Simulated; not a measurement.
Reactions of BrF₂H₃Si₂, SMILES `F[SiH2][SiH](F)Br`.

Computed with an electronic-structure code on PBE0-D4/def2-TZVP structures; ΔE is electronic, products minus reactants. CCSD(T)/CBS is the MP2 limit (def2-TZVPP, def2-QZVPP) plus CCSD(T) − MP2 in def2-TZVPP, frozen cores. This one scheme is used for every species. Functionals use def2-TZVPP. B3LYP here is the variant with VWN-RPA as its local correlation; programs differ in this. No spin–orbit coupling; open shells (•) take unrestricted orbitals. For Br, Se outer-core shells are correlated without core-valence functions, which leaves a few kJ/mol of doubt a bond. Scalar relativity is left out up to krypton. Each species was taken in one conformer, which may not be the lowest. Close contacts that the SMILES don't draw, and that count in the energies: Br···B 2.66 Å in `B[SiH](F)Br`.

```
                                                                   reaction  CCSD(T)/CBS(def2) (eV)
                       `F[SiH2][SiH](F)Br` + NH₃ → `N[SiH](F)[SiH2]F` + HBr                    0.32
`F[SiH2][SiH](F)Br` + `N[SiH2][SeH]` → `N[SiH](F)[SiH2]F` + `[SeH][SiH2]Br`                   -0.11
                      `F[SiH2][SiH](F)Br` + H–F → `F[SiH](F)Br` + `F[SiH3]`                   -1.71
                               `F[SiH2][SiH](F)Br` → `F[SiH2]F` + `[SiH]Br`                       ?
      `F[SiH2][SiH](F)Br` + `N[SiH2]SS` → `N[SiH2][SiH](F)Br` + `F[SiH2]SS`                   -0.02
    `F[SiH2][SiH](F)Br` + `O[SiH2]C=S` → `O[SiH](F)[SiH2]F` + `S=C[SiH2]Br`                   -0.04
                      `F[SiH2][SiH](F)Br` + NH₃ → `N[SiH2][SiH](F)Br` + H–F                    0.75
                             `F[SiH2][SiH](F)Br` → `F[SiH]Br`• + `F[SiH2]`•                       ?
                                `F[SiH2][SiH](F)Br` → `F[Si]Br` + `F[SiH3]`                    1.31
    `F[SiH2][SiH](F)Br` + `B[SiH](N)F` → `N[SiH](F)[SiH2]F` + `B[SiH](F)Br`                       ?
```

**Question.** Fill in the missing values. (Estimate.)

**Answer.** The program gave: `F[SiH2][SiH](F)Br` → `F[SiH2]F` + `[SiH]Br`: +1.63 eV; `F[SiH2][SiH](F)Br` → `F[SiH]Br`• + `F[SiH2]`•: +3.49 eV; `F[SiH2][SiH](F)Br` + `B[SiH](N)F` → `N[SiH](F)[SiH2]F` + `B[SiH](F)Br`: -0.02 eV.

Largest T1 diagnostic: 0.015, for `O[SiH2]C=S`.

Wall-clock times of runs on species here (2 to 10 atoms): PBE0-D4/def2-TZVPP single point (22 runs), 0.15 to 5.5 s each on 2 to 4 threads; CCSD(T)/def2-QZVPP single point (8 runs), 0.75 to 28 s each on 2 to 4 threads, plus one NVIDIA H100 GPU for one of the runs; MP2/def2-QZVPP single point (14 runs), 7 to 38 s each on 2 to 4 threads; PBE0-D4/def2-TZVP relaxation (22 runs), 0.76 to 92 s each on 2 to 4 threads; CCSD(T)/def2-TZVPP single point (22 runs), 0.25 s to 3.6 min each on 2 to 4 threads; PBE0-D4/def2-TZVP vibrational analysis (20 runs), 1.2 s to 3 min each on 2 to 4 threads. They ran on various AMD EPYC, Arm Neoverse and Intel Xeon processors (where recorded). Some hosts and some GPUs were shared, and the program was a development build.
